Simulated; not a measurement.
Someone proposes this structure and relaxes it. H6S2Si2 (intended: SMILES [SiH3]SS[SiH3]), every atom displaced at random, sigma 0.45 A.

```xyz
10

Si     0.9076    -1.1799     0.1671
S      0.9093     1.1506    -2.1138
S      0.0195     1.0684    -0.1175
Si    -2.5606     0.5666     0.2697
H      2.9122     0.8204     0.5619
H      2.8919    -1.2617    -0.2665
H      1.7104    -0.0336     0.2856
H     -3.6148    -0.2740    -0.9579
H     -2.2246     0.4326     1.3437
H     -0.9510    -1.2895     0.8276
```
Charge 0, spin multiplicity 1.

Level of theory: PBE0/def2-TZVP, restricted.

After 56 energy evaluations the energy has fallen by 321.0 kcal/mol and it ends as a complex of H4S2Si2 + H2 (closest contact H5···H6 2.7 Å). Against the start: No longer counted as bonds: Si1–S3 (2.43 → 3.31 Å), Si1–H7 (1.40 → 2.83 Å). Newly counted as bonds: Si1–S2 (3.26 → 2.11 Å), Si1–H6 (2.03 → 1.53 Å), S3–Si4 (2.66 → 2.14 Å), Si4–H8 (1.82 → 1.48 Å), Si4–H10 (2.52 → 1.48 Å), H5–H7 (1.50 → 0.75 Å). The end point (C1): minimum of the loosely bound pieces.

Final geometry:
```xyz
10

Si     1.5830    -0.8278     0.3120
S      0.4023     0.3823    -0.9515
S     -0.9272     1.3280     0.3564
Si    -2.5333    -0.0729     0.1667
H      3.9770     0.7319    -0.0427
H      2.3471    -1.2347    -0.9498
H      3.8529     0.8143     0.6918
H     -2.9452    -0.2007    -1.2528
H     -3.6402     0.4811     0.9872
H     -2.1166    -1.4015     0.6827
```

Another start of this set ends 43.2 kcal/mol lower at this level (the intended structure, SMILES [SiH3]SS[SiH3]; C2). Distances between the pieces and their soft modes are only loosely converged. Bonds are judged by distance (1.2 times the sum of covalent radii, 1.32 for bridging hydrogen, 1.5 where pieces are held stiffly; atoms across a flat four-ring of two O, N, S or halogen bridges, and doubly bridged s-block atoms, are not joined).
